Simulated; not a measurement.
Reactions of C₃H₇FSi (`CC=C(F)[SiH3]`).

Program: an electronic-structure code. Geometries: PBE0-D4/def2-TZVP. ΔE: electronic, gas phase. CCSD(T)/CBS adds triple-zeta CCSD(T) − MP2 to the extrapolated MP2 energy (def2 sets, frozen cores). This one scheme is used for every species. Double bonds are as drawn, so ΔE can hold a change between cis and trans. DFT in def2-TZVPP. For Se outer-core shells are correlated without core-valence functions, which leaves a few kJ/mol of doubt a bond. Scalar relativity is left out up to krypton. One conformer a species, not always the lowest.

```tsv
reaction	MP2/CBS(def2) (kJ/mol)	PBE-D4 (kJ/mol)
`C/C=C(\F)[SiH3]` + `OCS[SiH3]` → `[SiH3]OCS[SiH3]` + `C/C=C\F`	-89	-70
`C/C=C(\F)[SiH3]` + `FCOCF` → `FCOC(F)[SiH3]` + `C/C=C\F`	28	25
`C/C=C(\F)[SiH3]` + H₂Se → `C/C=C(\F)[SeH]` + SiH₄	36	34
`C/C=C(\F)[SiH3]` → `C=C(C)[SiH2]F`	-223	-184
`C/C=C(\F)[SiH3]` → `FC/C=C/[SiH3]`	7	15
`C/C=C(\F)[SiH3]` + `OBS` → `OBS[SiH3]` + `C/C=C\F`	-58	-55
`C/C=C(\F)[SiH3]` → `C/C=C\F` + `[SiH2]`	252	238
`C/C=C(\F)[SiH3]` + `N=C(N)O` → `CNC(=N)O` + `C=C(F)[SiH3]`	39	39
`C/C=C(\F)[SiH3]` + `O[SiH2]N[SiH3]` → `[SiH3]N[SiH2]O[SiH3]` + `C/C=C\F`	-110	-93
`C/C=C(\F)[SiH3]` → `C=C([SiH3])CF`	10	19
```

**Question.** Give the CCSD(T)/CBS values in the same order. (Estimate.)

**Answer.** The calculation gave: -86, 26, 40, -211, 7, -54, 233, 37, -109, 10 kJ/mol.

Largest T1 diagnostic: 0.014, for `[SiH2]`.

Wall times of runs on species here (3 to 14 atoms): PBE-D4/def2-TZVPP single point (20 runs), 0.3 to 6 s each on 2 to 4 threads, plus one NVIDIA H100 GPU for one of the runs; PBE0-D4/def2-TZVP vibrational analysis (12 runs), 0.9 s to 3 min each on 2 to 4 threads. They ran on various AMD EPYC and Arm Neoverse processors (where recorded). Some hosts and some GPUs were shared, so the times are rough. The program was a development build.
